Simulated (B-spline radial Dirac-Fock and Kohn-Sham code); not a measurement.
**What relativity does to the binding energies of Fm⁸⁵⁺**

System: Fm⁸⁵⁺ in the configuration [Ne] 3s2 3p3.

Both columns are ΔSCF binding energies of the configuration average from a radial atomic solver: non-relativistic Hartree-Fock with a point nucleus, and Dirac-Fock with a finite nucleus and the Coulomb interaction alone, averaged over the two j levels with weights 2j+1.

```
shell  Hartree-Fock (eV)  Dirac-Fock (eV)  shift (eV)  shift (%)
   1s           128324.4         151542.5   +23218.06     +18.09
   2s            29129.4          35965.6    +6836.14     +23.47
   3s            12202.0          14341.9    +2139.91     +17.54
   3p            11996.4          12962.0     +965.65      +8.05
```

Relativity binds 1s, 2s, 3s, 3p more strongly, among those listed most of all 2s in relative terms.

Values without a named source are computed, but for edge energies of neutral atoms, which are taken from tables.
